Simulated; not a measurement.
`C[CH2][In]([F])[SH]` → `[F][InH][SH]` + ethylene at 700 K and 1 bar (β-hydride elimination).

Calculated with an electronic-structure code (gas phase, PBE0-D4/def2-TZVP geometries, no zero-point term in ΔE). CCSD(T)/CBS is the MP2 limit (def2-TZVPP, def2-QZVPP) plus CCSD(T) − MP2 in def2-TZVPP, frozen cores. This one scheme is used for every species. Elements past krypton have def2 core potentials. For In outer-core shells are correlated without core-valence functions, which leaves a few kJ/mol of doubt a bond. Each species was taken in one conformer, which may not be the lowest.

```csv
species,CCSD(T)/CBS energy (Eh),H − E (kJ/mol),S (J/(mol·K))
`C[CH2][In]([F])[SH]`,-767.16812,284.7,529.1
`[F][InH][SH]`,-688.63795,95.0,388.9
`C=C`,-78.48111,168.9,268.4
```

H − E and S are ideal-gas, rigid-rotor, harmonic terms from PBE0-D4/def2-TZVP, for one conformer and one mirror image of each species. 1 Eh = 2625.50 kJ/mol, R = 8.31446 J/(mol·K).

**Question.** By hand: ΔE, ΔH, ΔS and ΔG.

**Answer.** ΔE = (-688.63795) + (-78.48111) − (-767.16812) = 0.04906 Eh = 128.8 kJ/mol. Δ(H − E) = 95.0 + 168.9 − 284.7 = -20.8, so ΔH = 108.0 kJ/mol. ΔS = 388.9 + 268.4 − 529.1 = 128.2 J/(mol·K). ΔG = 108.0 − 700 × (128.2)/1000 = 18.3 kJ/mol.

**Question.** By hand: the equilibrium constant, and the temperature at which ΔG would vanish if ΔH and ΔS stayed fixed.

**Answer.** log₁₀ K = −ΔG/(RT ln 10) = -1.4. ΔG = 0 at ΔH/ΔS = 842 K.

The number of gas molecules changes by +1, which sets the sign of ΔS. A doubt of 5 kJ/mol in ΔE shifts log₁₀ K by 0.4 here. Other conformers and mirror images would add mixing entropy, several J/(mol·K) or more a flexible species. Modes under 60 cm⁻¹, often nearly free rotors, make the harmonic entropy too high. These are equilibria of isolated gas molecules and say nothing of rates. Largest T1 diagnostic: 0.016 (customary marks: 0.02 for closed shells, 0.045 for open ones).

Wall-clock times of runs on species here (5 to 11 atoms): PBE0-D4/def2-TZVPP single point (3 runs), 0.5 to 7 s each on 2 to 4 threads; CCSD(T)/def2-QZVPP single point (2 runs), 7 to 14 s each on one NVIDIA H100 GPU, with 2 threads; PBE0-D4/def2-TZVP relaxation (3 runs), 2.9 s to 4.1 min each on 2 to 4 threads; PBE0-D4/def2-TZVP vibrational analysis (3 runs), 12 s to 6.2 min each on 2 to 4 threads. The processor was AMD EPYC 7R13 (where recorded). Some hosts and some GPUs were shared, so the times are rough. The program was a development build.
